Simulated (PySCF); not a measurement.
Isomers of C7H9F.

All values: PBE0/def2-SVPD (PySCF) at GFN2-xTB geometries, gas phase, one conformer each. Core orbitals are frozen in the response; Δα² is half the sum of the squared differences of the principal polarisabilities.

(1) Rank by HOMO energy, highest first.
A. `[CH2:1]=[CH:2][C:3](=[CH2:4])/[CH:5]=[CH:6]/[CH2:7][F:8]` with C1–C2–C3–C4 150°, C2–C3–C5–C6 -30°, C5–C6–C7–F8 -3°
B. `[CH2:1]=[C:2]([CH3:3])[C@@H:4]1[C@H:5]2[C@@H:6]([F:7])[C@@H:8]12` with C1–C2–C4–C5 36°
C. `[F:1][CH2:2][C:3]1=[CH:4][CH2:5][C@@H:6]2[CH2:7][C@H:8]12` with F1–C2–C3–C4 -5°
D. `[CH2:1]=[CH:2]/[CH:3]=[CH:4]\[C@H:5]([F:6])[CH:7]=[CH2:8]` with C1–C2–C3–C4 -177°, C3–C4–C5–F6 -157°, C4–C5–C7–C8 113°
E. `[CH2:1]=[CH:2][C@@H:3]1[C:4](=[CH2:5])[CH2:6][C@H:7]1[F:8]` with C1–C2–C3–C4 -129°, C2–C3–C4–C5 47°, C3–C4–C6–C7 9°, C4–C6–C7–F8 -127°, C2–C3–C7–C6 128°
F. `[CH2:1]=[CH:2][CH2:3][C:4]1([CH2:5][F:6])[CH:7]=[CH:8]1` with C1–C2–C3–C4 112°, C2–C3–C4–C5 82°, C3–C4–C5–F6 69°

(2) Rank by mean static polarisability, lowest first.
A. `[CH2:1]=[CH:2][C:3](=[CH2:4])/[CH:5]=[CH:6]/[CH2:7][F:8]` with C1–C2–C3–C4 150°, C2–C3–C5–C6 -30°, C5–C6–C7–F8 -3°
B. `[CH2:1]=[C:2]([CH3:3])[C@@H:4]1[C@H:5]2[C@@H:6]([F:7])[C@@H:8]12` with C1–C2–C4–C5 36°
C. `[F:1][C@@H:2]1[CH:3]=[CH:4][CH:5]=[CH:6][CH2:7][CH2:8]1` with F1–C2–C3–C4 -170°, C3–C4–C5–C6 16°, C5–C6–C7–C8 10°, C6–C7–C8–C2 -58°
D. `FC1=C(C)C[C@H]2C[C@H]21`
E. `[CH2:1]=[CH:2][C@@H:3]1[C:4](=[CH2:5])[CH2:6][C@H:7]1[F:8]` with C1–C2–C3–C4 -129°, C2–C3–C4–C5 47°, C3–C4–C6–C7 9°, C4–C6–C7–F8 -127°, C2–C3–C7–C6 128°
F. `[CH2:1]=[CH:2]/[CH:3]=[CH:4]\[C@H:5]([F:6])[CH:7]=[CH2:8]` with C1–C2–C3–C4 -177°, C3–C4–C5–F6 -157°, C4–C5–C7–C8 113°

(3) Rank by polarisability anisotropy Δα, lowest first.
A. `[CH2:1]=[CH:2][C:3](=[CH2:4])/[CH:5]=[CH:6]/[CH2:7][F:8]` with C1–C2–C3–C4 150°, C2–C3–C5–C6 -30°, C5–C6–C7–F8 -3°
B. `[CH3:1][C:2]1=[CH:3][CH2:4][C@H:5]([F:6])[CH:7]=[CH:8]1` with C2–C3–C4–C5 -28°, C3–C4–C5–F6 163°, C4–C5–C7–C8 -31°, C1–C2–C8–C7 -168°
C. `[CH2:1]=[CH:2]/[CH:3]=[CH:4]\[C@H:5]([F:6])[CH:7]=[CH2:8]` with C1–C2–C3–C4 -177°, C3–C4–C5–F6 -157°, C4–C5–C7–C8 113°
D. `[CH2:1]=[CH:2][C@@H:3]1[C:4](=[CH2:5])[CH2:6][C@H:7]1[F:8]` with C1–C2–C3–C4 -129°, C2–C3–C4–C5 47°, C3–C4–C6–C7 9°, C4–C6–C7–F8 -127°, C2–C3–C7–C6 128°
E. `[F:1][CH2:2][C:3]1=[CH:4][CH2:5][C@@H:6]2[CH2:7][C@H:8]12` with F1–C2–C3–C4 -5°
F. `[CH2:1]=[C:2]([CH3:3])[C@@H:4]1[C@H:5]2[C@@H:6]([F:7])[C@@H:8]12` with C1–C2–C4–C5 36°

Answers

(1) A (-6.51 eV), C (-6.66 eV), D (-6.91 eV), B (-7.10 eV), F (-7.23 eV), E (-7.38 eV).

(2) D (11.35 Å³), B (11.62 Å³), C (12.02 Å³), E (12.26 Å³), A (13.38 Å³), F (13.68 Å³).

(3) E (3.23 Å³), F (3.87 Å³), D (4.28 Å³), B (5.13 Å³), A (7.57 Å³), C (10.35 Å³).

All values together:

| SMILES | μ (D) | HOMO (eV) | LUMO (eV) | α (Å³) | Δα (Å³) |
| --- | --- | --- | --- | --- | --- |
| C=CCC1(CF)C=C1 | 1.90 | -7.23 | -0.41 | 11.87 | 3.09 |
| CC1=C(F)[C@@H]2C[C@@H]2C1 | 1.84 | -6.39 | 0.66 | 11.35 | 3.64 |
| CC1=CC[C@H](F)C=C1 | 2.11 | -6.42 | -1.00 | 11.99 | 5.13 |
| C=C/C=C\[C@H](F)C=C | 1.86 | -6.91 | -1.19 | 13.68 | 10.35 |
| C=C(C)[C@@H]1[C@H]2[C@@H](F)[C@@H]12 | 1.89 | -7.10 | 0.04 | 11.62 | 3.87 |
| C=C[C@@H]1C(=C)C[C@H]1F | 1.51 | -7.38 | -0.21 | 12.26 | 4.28 |
| C=CC(=C)/C=C/CF | 1.72 | -6.51 | -1.02 | 13.38 | 7.57 |
| FCC1=CC[C@@H]2C[C@H]12 | 2.05 | -6.66 | 0.39 | 11.33 | 3.23 |
| F[C@@H]1C=CC=CCC1 | 1.98 | -6.62 | -1.05 | 12.02 | 4.95 |

Conformers: `[CH2:1]=[CH:2][CH2:3][C:4]1([CH2:5][F:6])[CH:7]=[CH:8]1` with C1–C2–C3–C4 112°, C2–C3–C4–C5 82°, C3–C4–C5–F6 69°; `[CH3:1][C:2]1=[CH:3][CH2:4][C@H:5]([F:6])[CH:7]=[CH:8]1` with C2–C3–C4–C5 -28°, C3–C4–C5–F6 163°, C4–C5–C7–C8 -31°, C1–C2–C8–C7 -168°; `[CH2:1]=[CH:2]/[CH:3]=[CH:4]\[C@H:5]([F:6])[CH:7]=[CH2:8]` with C1–C2–C3–C4 -177°, C3–C4–C5–F6 -157°, C4–C5–C7–C8 113°; `[CH2:1]=[C:2]([CH3:3])[C@@H:4]1[C@H:5]2[C@@H:6]([F:7])[C@@H:8]12` with C1–C2–C4–C5 36°; `[CH2:1]=[CH:2][C@@H:3]1[C:4](=[CH2:5])[CH2:6][C@H:7]1[F:8]` with C1–C2–C3–C4 -129°, C2–C3–C4–C5 47°, C3–C4–C6–C7 9°, C4–C6–C7–F8 -127°, C2–C3–C7–C6 128°; `[CH2:1]=[CH:2][C:3](=[CH2:4])/[CH:5]=[CH:6]/[CH2:7][F:8]` with C1–C2–C3–C4 150°, C2–C3–C5–C6 -30°, C5–C6–C7–F8 -3°; `[F:1][CH2:2][C:3]1=[CH:4][CH2:5][C@@H:6]2[CH2:7][C@H:8]12` with F1–C2–C3–C4 -5°; `[F:1][C@@H:2]1[CH:3]=[CH:4][CH:5]=[CH:6][CH2:7][CH2:8]1` with F1–C2–C3–C4 -170°, C3–C4–C5–C6 16°, C5–C6–C7–C8 10°, C6–C7–C8–C2 -58°.

Cost: 9 timed runs behind this (TDDFT PBE0/def2-SVPD; inputs of 17 atoms) needed 30 to 96 s of wall time each (median 56 s), on one thread of various AMD EPYC, Arm Neoverse and Intel Xeon processors (where recorded). Some hosts were shared with other jobs.
